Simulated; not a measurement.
Calculated with an electronic-structure code (gas phase, PBE0-D4/def2-TZVP geometries, no zero-point term in ΔE). CCSD(T)/CBS adds triple-zeta CCSD(T) − MP2 to the extrapolated MP2 energy (def2 sets, frozen cores). This one scheme is used for every species, atoms too. Functionals use def2-TZVPP. B3LYP here is the variant with VWN-RPA as its local correlation; programs differ in this. No spin–orbit coupling; open shells (•) take unrestricted orbitals. Spin–orbit coupling would lower the free atoms: a little for C; clearly for Ge, Se. For Ge, Se outer-core shells are correlated without core-valence functions, so the limit isn't a true one: a few kJ/mol of doubt a bond, and 10 to 20 or more in all where bonds break to atoms. Scalar relativity is left out up to krypton. One conformer a species, not always the lowest.

Consider the atomization: `[CH3][GeH2][CH]=[Se]` → 2 C• + Ge• + 6 H• + Se•.

| level | ΔE (kcal/mol) | difference from CCSD(T)/CBS |
| --- | --- | --- |
| PBE0-D4 | 788.3 | -5.5 |
| ωB97M-V | 784.7 | -9.1 |
| B2PLYP | 780.0 | -13.8 |
| r2SCAN | 790.1 | -3.7 |
| B3LYP | 777.8 | -16.0 |
| HF/def2-TZVPP | 564.8 | -229.0 |
| MP2/def2-TZVPP | 781.1 | -12.7 |
| SCS-MP2/def2-TZVPP | 778.9 | -14.9 |
| CCSD(T)/def2-TZVPP | 776.3 | -17.5 |
| HF/CBS(def2) | 564.7 | -229.1 |
| CCSD(T)/CBS | 793.8 | 0 |

Largest T1 diagnostic among the species: 0.013.

In def2-TZVPP, CCSD(T) changes the Hartree–Fock value by +211.5 kcal/mol (the triples alone add +13.9 kcal/mol) and MP2 changes it by +216.3 kcal/mol; breaking electron pairs costs correlation energy, which Hartree–Fock lacks. The D4 term adds +8.7 kcal/mol with B3LYP and +4.6 kcal/mol with PBE0; it sums over pairs of atoms, weighted by their polarisabilities, and B3LYP, whose exchange is more repulsive, gets the larger term. From PBE to PBE0 (25 % exact exchange), in def2-TZVPP and without D4, ΔE moves by −11.5 kcal/mol: exact exchange takes away binding that semilocal exchange gives to molecules.

For atomizations the MP2-based limit and the directly extrapolated one differ by several kJ/mol either way, and by 10 to 25 for some Ge, Se and Sn compounds, so smaller differences from it don't rank the levels.

Wall-clock times of runs on species here (10 atoms): PBE0-D4/def2-TZVPP single point, 4.1 s; wB97M-V/def2-TZVPP single point, 15 s; PBE0-D4/def2-TZVP relaxation, 49 s; CCSD(T)/def2-TZVPP single point, 4.6 min. They ran on 4 threads of Arm Neoverse V1. The hosts were shared, and the program was a development build.
